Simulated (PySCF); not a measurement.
Hirshfeld charges from PBE0/pcSseg-1 densities (PySCF) at PBE0-D3(BJ)/def2-SVP geometries, gas phase, one conformer each. Species are given as SMILES. The Hirshfeld scheme weights the molecular density at each point by an atom's share of the summed free-atom densities.

Task: For each of these, name the hydrogen and the heavy atom of highest charge and the atom of lowest charge, and give the mean charge of the hydrogens: `[CH3:1][CH2:2][C:3]([F:4])([F:5])[F:6]`; `[CH2:1]=[CH:2][c:3]1[cH:4][cH:5][c:6]([Si:7]([Cl:8])([Cl:9])[Cl:10])[cH:11][cH:12]1`; `[CH3:1][O:2][C:3]1=[C:4]([F:5])[C@@H:6]1[F:7]`; `[CH3:1][S:2][SiH:3]1[CH2:4][CH2:5][O:6][CH2:7][CH2:8]1`.

Result: 
| SMILES | H of highest charge | its q (e) | heavy atom of highest charge | its q (e) | atom of lowest charge | its q (e) | mean q of all H (e) |
| --- | --- | --- | --- | --- | --- | --- | --- |
| CCC(F)(F)F | H on C2 or H on C1 | +0.051 | C3 (CF3 carbon) | +0.259 | C1 (methyl carbon) | -0.116 | +0.047 |
| C=Cc1ccc([Si](Cl)(Cl)Cl)cc1 | H on C12, H on C1 or H on C4 | +0.054 | Si7 (chlorine-bound silicon) | +0.368 | Cl10 (silicon-bound chlorine) | -0.117 | +0.050 |
| COC1=C(F)[C@@H]1F | H on C1 (methyl hydrogen) | +0.062 | C3 (vinylic carbon bearing oxygen) | +0.052 | F7 (alkyl fluorine) | -0.152 | +0.051 |
| CS[SiH]1CCOCC1 | H on C1 (methyl hydrogen) | +0.051 | Si3 (SiH silicon) | +0.330 | C4 (sp3 carbon bound to silicon) | -0.172 | +0.031 |

'Or' marks atoms within 0.002 e of each other.

Time and hardware: 4 timed runs behind this (PBE0/pcSseg-1 NMR shielding; inputs of 11 to 20 atoms) needed 9 to 74 s of wall time each, on one thread of Arm Neoverse N1 or Arm Neoverse V1 (where recorded). Some hosts were shared with other jobs.
